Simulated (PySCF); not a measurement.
Structure problem from calculated spectra and properties.

Formula: C9H9FO2.

- Triplet: lowest triplet excitation (Tamm–Dancoff): 3.80 eV [TDA CAM-B3LYP/def2-SVPD]
- Rotational structure: rotational constants A, B, C: 1.721, 0.532, 0.408 GHz [PBE0-D3(BJ)/def2-SVP]
- Dipole: 0.70 D [CAM-B3LYP/def2-SVPD]
- Couplings: largest of the computed one-bond spin–spin couplings (means over like bonds): 19F–13C -315.3, 13C–1H +175.8, 13C–1H +174.1, 13C–1H +170.3, 13C–1H +170.2, 13C–1H +151.5 (×2), 13C–1H +133.6 (×3) Hz [B3LYP/pcJ-1, spin–dipole term left out for some pairs]
- 13C NMR: chemical shifts (computed TMS as zero) by class: 166.2 (1 C), 162.4 (1 C), 131.6 (1 C), 128.1 (1 C), 124.2 (1 C), 118.1 (1 C), 114.5 (1 C), 64.1 (1 C), 15.2 (1 C) ppm [GIAO KT2/pcSseg-2]
- UV, strongest line: among the 10 lowest singlet transitions: S5 at 6.88 eV (180 nm, f = 0.474) [TDDFT CAM-B3LYP/def2-SVPD]
- NMR, other nuclei: isotropic shieldings of nuclei other than C and H, by class: -54 (1 O), 116 (1 O), 274 (1 F) ppm [GIAO KT2/pcSseg-2]
- 1H NMR: chemical shifts (computed TMS as zero) by class: 8.04 (1 H), 7.72 (1 H), 7.34 (1 H), 7.10 (1 H), 4.24 (2 H), 1.39 (3 H) ppm [GIAO KT2/pcSseg-2]

The electronic properties come from PySCF, for the isolated species, density fitting. Levels stand in brackets. The structure is a single PBE0-D3(BJ)/def2-SVP conformer in the gas phase; no vibrational or solvent corrections. NMR classes are plain means over equivalent atoms (diastereotopic ones count apart unless rotation or inversion swaps them), as if these changed places fast.

Question: Give a SMILES that accounts for the data.

Answer: Numbering: `[CH3:1][CH2:2][O:3][C:4](=[O:5])[c:6]1[cH:7][cH:8][cH:9][c:10]([F:11])[cH:12]1`. Its formula, C9H9FO2, gives 5 degrees of unsaturation: 1 ring and 4 π bonds in the structure found (Kekulé form). 9 carbons fall into 9 classes; from least to most shielded: aromatic C–F carbon [C10] (166.2 ppm), ester carbonyl carbon [C4] (162.4 ppm), substituted aromatic carbon [C6] (131.6 ppm), aromatic CH carbon [C8] (128.1 ppm), aromatic CH carbon [C7] (124.2 ppm), aromatic CH carbon [C9] (118.1 ppm), aromatic CH carbon [C12] (114.5 ppm), chain sp3 carbon bound to oxygen [C2] (64.1 ppm), methyl carbon [C1] (15.2 ppm). Hydrogen classes from least to most shielded: 1 H on an aromatic CH carbon, C7 (8.04 ppm), 1 H on an aromatic CH carbon, C12 (7.72 ppm), 1 H on an aromatic CH carbon, C8 (7.34 ppm), 1 H on an aromatic CH carbon, C9 (7.10 ppm), 2 H on an sp3 carbon bound to oxygen, C2 (4.24 ppm), 3 H on a methyl carbon, C1 (1.39 ppm). The other shieldings belong to: -54 ppm, ester carbonyl oxygen [O5]; 116 ppm, ester single-bonded oxygen [O3]; 274 ppm, aryl fluorine [F11]. The couplings run between: -315.3 Hz, aryl fluorine [F11] and aromatic C–F carbon [C10]; +175.8 Hz, aromatic CH carbon [C7] and its hydrogen; +174.1 Hz, aromatic CH carbon [C12] and its hydrogen; +170.3 Hz, aromatic CH carbon [C9] and its hydrogen; +170.2 Hz, aromatic CH carbon [C8] and its hydrogen; +151.5 Hz, sp3 carbon bound to oxygen [C2] and its hydrogen (with 1 like pair); +133.6 Hz, methyl carbon [C1] and its hydrogen (with 2 like pairs). The optimised geometry has point group Cs and is an asymmetric top. Structure: `CCOC(=O)c1cccc(F)c1`. Computed isomers that give other values at the same levels: `CCOC(=O)c1ccc(F)cc1` (rotational constant A: 2.614 GHz; this holds for the one conformer computed). The assignments are read from this structure; whether some other isomer fits the data as well wasn't checked.

Conformer computed: `[CH3:1][CH2:2][O:3][C:4](=[O:5])[c:6]1[cH:7][cH:8][cH:9][c:10]([F:11])[cH:12]1`: C1–C2–O3–C4 179°, C2–O3–C4–O5 0°, O3–C4–C6–C7 -179°.

Wall time of the runs with 21 atoms in the input: TDDFT CAM-B3LYP/def2-SVPD, 2.9 min on 2 threads; B3LYP/pcJ-1 indirect spin-spin coupling, 3.4 min on 2 threads; KT2/pcSseg-2 NMR shielding, 6.2 min on 2 threads; PBE0-D3(BJ)/def2-SVP geometry optimisation (2 runs), 6 to 8.4 min each on 1 to 2 threads. They ran on AMD EPYC (where recorded). The times give a sense of scale, and aren't a controlled comparison. Some hosts were shared with other jobs, which can slow a run.
